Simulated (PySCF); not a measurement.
Atom-mapped SMILES (the numbers label the heavy atoms): `[CH3:1][CH:2]([CH3:3])[c:4]1[cH:5][cH:6][cH:7][cH:8][n:9]1`; H(Xn) means a hydrogen on atom n.

- GFN2-xTB structure
- GIAO PBE0/pcSseg-1 shieldings
- program: PySCF
- no relativistic terms, in vacuum, one conformer, averaged over atoms made equivalent by symmetry, fast rotation or ring inversion

Scale: 13C (σ = 186.93 ppm) vs TMS (reference shieldings calculated alike).

Question: Do the 13C shifts follow the atomic charges (in e)? Tabulate both.

Answer: 
```tsv
atoms	hybridisation	δ (ppm)	σ para (ppm)	Hirshfeld	IAO	Mulliken	ESP-fitted
C4	sp2	174.4	-245	+0.08	+0.14	+0.08	+0.81
C8	sp2	155.7	-219	+0.02	-0.01	+0.15	+0.44
C6	sp2	142.5	-208	-0.03	-0.12	-0.01	+0.31
C5	sp2	127.2	-195	-0.06	-0.19	-0.10	-0.73
C7	sp2	125.8	-198	-0.06	-0.19	-0.18	-0.60
C2	sp3	42.0	-99	-0.02	-0.10	-0.28	+0.08
C1/C3	sp3	25.8	-86	-0.12	-0.42	-0.20	-0.38
```

Correlation coefficients of δ with charge over these carbons: Hirshfeld +0.71, IAO +0.74, Mulliken +0.83, ESP-fitted +0.44; with the paramagnetic shielding -1.00. Among the 5 sp2 carbons alone: Hirshfeld +0.99, IAO +0.99, Mulliken +0.85, ESP-fitted +0.94. With so few points, grouped by hybridisation, these coefficients are fragile. Charge is one influence among several: hybridisation and low-lying excitations act through the paramagnetic term.

Shifts are as computed. Against solution values, carbons near 30 ppm lie about +3 ppm off and those near 130 ppm about +5 ppm. Of 1211 compounds with measured shifts, 218 miss one by over three times the rms of a fit or turn the order of signals round; such compounds aren't used in these exercises.

The PBE0/pcSseg-1 NMR shielding run behind this (20 atoms in its input) took 51 s on one thread (processor not recorded).
